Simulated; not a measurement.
The same path of Cl3HSi + ClH (7 atoms, charge 0, multiplicity 1) was run twice with different band settings. Lost on the way: Si1–H2, Cl6–H7. Made: Si1–Cl6, H2–H7.

Theory: RKS PBE-D4/def2-SVP.

Relaxed end points:

```xyz
7
Properties=species:S:1:pos:R:3
Si 0.364 0.000 -0.283
H 0.327 0.000 1.204
Cl 2.334 0.000 -0.899
Cl -0.561 1.684 -1.024
Cl -0.561 -1.684 -1.024
Cl -2.825 0.000 1.573
H -2.335 0.000 2.775
```

```xyz
7
Properties=species:S:1:pos:R:3
Si -0.440 0.000 -0.894
H -0.492 0.000 3.007
Cl 1.194 0.000 0.349
Cl -0.401 1.675 -2.076
Cl -0.401 -1.675 -2.076
Cl -2.152 0.000 0.237
H -0.567 0.000 3.773
```

Common settings: spring 5.0 eV/Å²; optimiser quadratic models (default); start path through a guess of the saddle point; force threshold 0.05 eV/Å; iteration limit 60; end points relaxed.

| run | movable images | climbing image |
| --- | --- | --- |
| 1 | 9 | yes |
| 2 | 8 | no |

Task: What does each run give, and how far can it be trusted?

Result: Run 1: converged after 13 iterations, highest image 1.481 eV above the first end. A vibrational analysis at the climbing image gives one clearly imaginary mode, 780i cm⁻¹: a first-order saddle point.
Run 2: converged after 13 iterations, highest image 1.349 eV above the first end. No image climbed, so the highest image needn't sit at the top of the path.
The orbitals stay closed-shell, which can raise the energy where a bond breaks towards radicals; this wasn't checked here.

Wall times: PBE-D4/def2-SVP relaxation (2 runs, 7 atoms), 23 to 24 s each; PBE-D4/def2-SVP vibrational analysis, 37 s; PBE-D4/def2-SVP path search (2 runs, 7 atoms), 2.4 to 2.9 min each. They ran on 2 threads of Intel Xeon Platinum 8488C (Sapphire Rapids). Each time covers all that its run computed. The hosts were shared, so the times are rough. The program was a development build.
